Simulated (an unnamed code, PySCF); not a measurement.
CH₄Cl₂OSi, SMILES Cl[Si](O)(Cl)C.

Geometry optimised at PBE-D3(BJ)/def2-SVP. Other conformers were not sampled.

Vertical ionisation energy (IE) and electron affinity (EA) in eV. Rows of orbital energies are one-electron estimates. Where ΔSCF, EOM or ADC give a negative EA the extra electron is unbound and the value depends on the basis.

```
level                                                                        IE     EA
------------------------------------------------------------------------  -----  -----
−ε(HOMO), −ε(LUMO), PBE0/def2-TZVP (PySCF)                                 9.00  -0.39
−ε(HOMO), −ε(LUMO), PBE/def2-TZVP (PySCF)                                  7.51   0.58
ΔSCF, CAM-B3LYP/def2-SVPD (unnamed code), final states of multiplicity 2 and 2  11.50  -1.03
ΔSCF, PBE/def2-SVPD (unnamed code), final states of multiplicity 2 and 2        10.62  -0.74
```

Problem. What vertical singlet–triplet gap does ΔSCF give with CAM-B3LYP/def2-SVPD (unnamed code) and with PBE/def2-SVPD (unnamed code)? (The exact figures need the calculation; the answer reports its results.)

Solution. 7.74 and 6.72 eV (triplet above singlet where positive).
